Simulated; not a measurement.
Values are calculated unless marked as measured or tabulated.
The thorium ion Th60+, 30 electrons, occupied as [Ar] 3d10 4s2. Level of theory: non-relativistic Kohn-Sham, PBE, spin-polarised, spherical densities, point nucleus; relativity is left out, which matters for an element this heavy (a radial shooting solver on a logarithmic mesh with Libxc functionals).

Normalised radial functions P(r) = r R(r), r in bohr:

r              3p       4s
0.001831   0.0232   0.2605
0.002327   0.0367   0.3159
0.002935   0.0567   0.3756
0.003731   0.0884   0.4412
0.004743   0.1364   0.5058
0.006029   0.2078   0.5606
0.007665   0.3115   0.5922
0.009666   0.4516   0.5833
0.01229    0.6457   0.5112
0.01562    0.8910   0.3527
0.01986    1.1732   0.0946
0.02504    1.4410  -0.2380
0.03184    1.6325  -0.6118
0.04047    1.6139  -0.8989
0.05145    1.2456  -0.9339
0.06541    0.4444  -0.5732
0.08249   -0.6691   0.1433
0.1049    -1.8712   0.9807
0.1333    -2.6616   1.3701
0.1695    -2.6825   0.8310
0.2137    -2.0212  -0.4719
0.2717    -1.0902  -1.7851
0.3454    -0.3989  -2.1209
0.4391    -0.0906  -1.4376
0.5582    -0.0114  -0.5721
0.7039    -0.0007  -0.1322
0.8948    0.0000  -0.0142

3p: eigenvalue -7186.5 eV, 1 radial node at r = 0.0722 bohr, <r> = 0.162 bohr, 90 % of the charge inside 0.240 bohr. 4s: eigenvalue -3815.8 eV, 3 radial nodes at r = 0.0213, 0.0792, 0.198 bohr, <r> = 0.326 bohr, 90 % of the charge inside 0.458 bohr.

Timing: the calculation behind this needed 0.1 s of wall time on one thread (processor not recorded).
